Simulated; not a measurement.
A set of 12 reactions (carbene extrusion), with CCSD(T)/CBS values in kJ/mol:

| reaction | ΔE |
| --- | --- |
| `N[Si](N)(F)CF` → `[CH]F` + `N[SiH](N)F` | 385.6 |
| `CBC(C)=S` → `CBC=S` + `[CH2]` (triplet) | 467.7 |
| `F[CH2][GaH][SH]` → `[CH]F` + `[SH][GaH2]` | 377.5 |
| `C[SiH]1BS1` → `B1[SiH2]S1` + `[CH2]` (triplet) | 481.0 |
| `CB(Cl)N=C=O` → `O=C=NBCl` + `[CH2]` (triplet) | 489.3 |
| `CBC(C)=O` → `CBC=O` + `[CH2]` (triplet) | 472.9 |
| `C[O][GeH]([F])[F]` → `[CH2]` (triplet) + `[OH][GeH]([F])[F]` | 379.1 |
| `C/C=C(\C)CC` → `C=C(C)CC` + `[CH2]` (triplet) | 438.5 |
| `CC1=C(O)N1` → `[CH2]` (triplet) + `OC1=CN1` | 459.8 |
| `C[O][Mg][CH3]` → `[CH2]` (triplet) + `C[O][MgH]` | 470.6 |
| `C[SiH](N)S` → `[CH2]` (triplet) + `N[SiH2]S` | 485.7 |
| `CSCO` → `[CH2]` (triplet) + `OCS` | 447.0 |

Calculated with an electronic-structure code (gas phase, PBE0-D4/def2-TZVP geometries, no zero-point term in ΔE). CCSD(T)/CBS adds triple-zeta CCSD(T) − MP2 to the extrapolated MP2 energy (def2 sets, frozen cores). This one scheme is used for every species. Functionals use def2-TZVPP. B3LYP here is the variant with VWN-RPA as its local correlation; programs differ in this. Triplets are unrestricted, without spin–orbit coupling. For Ga, Ge, Mg outer-core shells are correlated without core-valence functions, which leaves a few kJ/mol of doubt a bond. Scalar relativity is left out up to krypton. One conformer a species, not always the lowest. Close contacts that the SMILES don't draw, and that count in the energies: S···B 2.24 Å in `CBC(C)=S`.

(1) Give the mean, mean absolute and largest difference (level minus CCSD(T)/CBS, kJ/mol) for: r2SCAN-D4, PBE0-D4, B3LYP-D4, ωB97X-V, ωB97M-V, PBE, r2SCAN, PBE0, B3LYP, SCS-MP2/def2-TZVPP, CCSD/def2-TZVPP, CCSD(T)/def2-TZVPP, HF/def2-QZVPP, HF/CBS(def2). (An estimate is asked.)

The largest T1 diagnostic in the set is 0.019, for `CBC=S` (customary mark 0.02).

CCSD(T)/CBS is a level of theory with its own doubt, and the functionals carry their triple-zeta basis error, so these figures describe this set and don't rank the functionals.

## Answers

(1) Computed: 
| level | mean | mean absolute | largest |
| --- | --- | --- | --- |
| r2SCAN-D4 | -13.0 | 19.9 | -28.0 |
| PBE0-D4 | 3.1 | 6.1 | 25.2 |
| B3LYP-D4 | -5.4 | 5.8 | -14.9 |
| ωB97X-V | 8.9 | 9.1 | 15.3 |
| ωB97M-V | 1.8 | 3.5 | -5.7 |
| PBE | 3.7 | 4.4 | 9.4 |
| r2SCAN | -14.8 | 21.0 | -28.7 |
| PBE0 | -2.4 | 7.9 | 17.9 |
| B3LYP | -15.5 | 15.5 | -20.4 |
| SCS-MP2/def2-TZVPP | 0.8 | 1.5 | 4.2 |
| CCSD/def2-TZVPP | -22.0 | 22.0 | -28.6 |
| CCSD(T)/def2-TZVPP | -11.6 | 11.6 | -16.7 |
| HF/def2-QZVPP | -134.6 | 134.6 | -162.8 |
| HF/CBS(def2) | -134.7 | 134.7 | -162.8 |

Wall-clock times of runs on species here (3 to 18 atoms): PBE0-D4/def2-TZVPP single point (26 runs), 0.5 to 14 s each on 2 to 4 threads, plus one NVIDIA H100 GPU for one of the runs; wB97X-V/def2-TZVPP single point (26 runs), 0.96 to 29 s each on 2 to 4 threads, plus one NVIDIA H100 GPU for one of the runs; MP2/def2-QZVPP single point (24 runs), 5.5 to 75 s each on 2 to 4 threads, plus one NVIDIA H100 GPU for one of the runs; PBE0-D4/def2-TZVP vibrational analysis (21 runs), 1.9 s to 5.9 min each on 2 to 4 threads. They ran on various AMD EPYC, Arm Neoverse and Intel Xeon processors (where recorded). Some hosts and some GPUs were shared with other jobs. The program was a development build.
